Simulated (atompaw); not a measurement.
# Logarithmic derivatives: Ta, PAW (atompaw)

| Property | Result |
| --- | --- |
| Element | Ta |
| Generator | atompaw 4.2.0.5 |
| Type | PAW |
| Functional | PBE |
| Relativity | scalar-relativistic |
| Frozen core | [Xe] 4f14 |
| Valence charge | 5 |
| Reference configuration | 5d3 6s1 6p0 (charge +1) |
| Partial waves | 6s (bound): rc 2.40 bohr; 6s channel at 0.05 Ry: rc 2.40 bohr; 6p (bound, empty): rc 3.00 bohr; 6p channel at 2.05 Ry: rc 3.00 bohr; 5d (bound): rc 3.00 bohr; 5d channel at -0.1 Ry: rc 3.00 bohr |
| Local potential | bessel scheme, radius 2.80 bohr |
| Core correction | smooth core density matched at 2.25 bohr |
| Augmentation charge | besselshape compensation charge, radius 3.00 bohr; PAW radius 3.00 bohr; waves and projectors: custom polynom vanderbiltortho |

The phase is arctan(r·u′/u) with u = r·R(r), unwrapped; energies in Ry, scanned from -3 to 5 Ry. A pole is an energy at which the radial function vanishes at the test radius. The pseudo phase is shifted by a multiple of π to meet the all-electron one at the reference energy, and phase errors are pseudo minus all-electron; the curves can meet again beyond the range given. Levels narrower than the energy grid can be missing from the lists of poles.

| channel | radius (bohr) | reference energy (Ry) | poles, all-electron | poles, pseudo | unbroken range about the reference energy with phases within 0.05 rad | phase error 1 Ry above the reference energy (rad) |
| --- | --- | --- | --- | --- | --- | --- |
| s | 3.02 | -0.85 | 0.63 | 0.63 | below 3.1 | +0.000 |
| p | 3.02 | -0.49 | 1.93 | 1.93, 2.93 | below 2.7 | -0.005 |
| d | 3.02 | -0.77 | -0.41, 4.23 | -0.41, 4.89 | below 1.3 | +0.000 |

Phases in the p channel:

| E (Ry) | all-electron | pseudo |
| --- | --- | --- |
| -3.00 | 1.376 | 1.347 |
| -2.76 | 1.353 | 1.334 |
| -2.52 | 1.332 | 1.318 |
| -2.28 | 1.310 | 1.300 |
| -2.04 | 1.285 | 1.277 |
| -1.80 | 1.255 | 1.248 |
| -1.56 | 1.215 | 1.209 |
| -1.32 | 1.161 | 1.157 |
| -1.08 | 1.082 | 1.079 |
| -0.84 | 0.957 | 0.955 |
| -0.60 | 0.735 | 0.735 |
| -0.36 | 0.310 | 0.309 |
| -0.12 | -0.344 | -0.349 |
| 0.12 | -0.862 | -0.869 |
| 0.36 | -1.138 | -1.144 |
| 0.60 | -1.289 | -1.294 |
| 0.84 | -1.381 | -1.385 |
| 1.08 | -1.444 | -1.447 |
| 1.32 | -1.491 | -1.493 |
| 1.56 | -1.527 | -1.528 |
| 1.80 | -1.557 | -1.557 |
| 2.04 | -1.583 | -1.583 |
| 2.28 | -1.607 | -1.607 |
| 2.52 | -1.629 | -1.635 |
| 2.76 | -1.652 | -1.718 |
| 3.00 | -1.675 | -4.752 |
| 3.24 | -1.701 | -4.793 |
| 3.48 | -1.730 | -4.818 |
| 3.72 | -1.765 | -4.840 |
| 3.96 | -1.811 | -4.864 |
| 4.20 | -1.873 | -4.890 |
| 4.44 | -1.968 | -4.921 |
| 4.68 | -2.130 | -4.958 |
| 4.92 | -2.449 | -5.007 |

The atompaw run behind this took 8.7 s on one thread (processor not recorded).
